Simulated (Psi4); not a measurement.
C₆H₈ (SMILES C1=CCCC=C1), singlet, geometry from GFN2-xTB. Base run: B3LYP/def2-SV(P) (Psi4 1.11).

Input for Psi4:
```
memory 2 GB

molecule {
0 1
  C     0.33415403   -1.32094912    0.37025126
  C     1.34641342   -0.52637671    0.03031447
  C     1.12170147    0.88666805   -0.21546712
  C    -0.11301375    1.35323081   -0.38684073
  C    -1.29270643    0.42569228   -0.37438804
  C    -1.04916727   -0.76755513    0.55007034
  H     0.48430172   -2.36848684    0.58687686
  H     2.35391142   -0.90435261   -0.06299487
  H     1.98251912    1.53737759   -0.26231479
  H    -0.30020542    2.39536091   -0.60068737
  H    -1.45672544    0.07023329   -1.39983198
  H    -2.19481983    0.95787436   -0.06778948
  H    -1.79744996   -1.54065932    0.36728094
  H    -1.15582054   -0.45160844    1.59581954
}

set basis def2-sv(p)

energy('b3lyp')
print_variables()
```

Variants of this job, named by their change:

```tsv
change	ΔE vs base (mEh)	point group used	SCF cycles
base	0.000	c1	8
molecule keys = symmetry c1	0.000	c1	8
molecule keys = symmetry c1, no_reorient, no_com	0.000	c1	8
jitter_ang = 0.002	0.129	c1	8
molecule keys = no_reorient	0.000	c1	8
```
